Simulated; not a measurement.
The same redistribution along the group N, As, Sb.

Gas-phase electronic energies from the program, PBE0-D4/def2-TZVP geometries. CCSD(T)/CBS is the MP2 limit (def2-TZVPP, def2-QZVPP) plus CCSD(T) − MP2 in def2-TZVPP, frozen cores. This one scheme is used for every species. Functionals use def2-TZVPP. def2 core potentials past Kr. For As, Sb outer-core shells are correlated without core-valence functions, which leaves a few kJ/mol of doubt a bond. Scalar relativity is left out up to krypton. Each species was taken in one conformer, which may not be the lowest.

```tsv
reaction	MP2/CBS(def2) (kcal/mol)	B2PLYP (kcal/mol)	PBE-D4 (kcal/mol)	CCSD(T)/CBS(def2) (kcal/mol)
`N[SiH3]` + `OC[SiH2]F` → `N[SiH2]CO` + `F[SiH3]`	-1.4	-0.8	-1.2	-1.1
`[SiH3][AsH2]` + `OC[SiH2]F` → `OC[SiH2][AsH2]` + `F[SiH3]`	-0.1	1.0	1.6	0.5
`[SiH3][SbH2]` + `OC[SiH2]F` → `OC[SiH2][SbH2]` + `F[SiH3]`	-0.5	1.0	0.5	0.1
```

Largest T1 diagnostic: 0.014, for `[SiH3][SbH2]`.

Wall-clock times of runs on species here: PBE0-D4/def2-TZVP vibrational analysis (7 runs), 7.5 s to 3.1 min each. They ran on 2 to 4 threads of Arm Neoverse V1 or Arm Neoverse V2 (where recorded). Some shared hosts; development build.
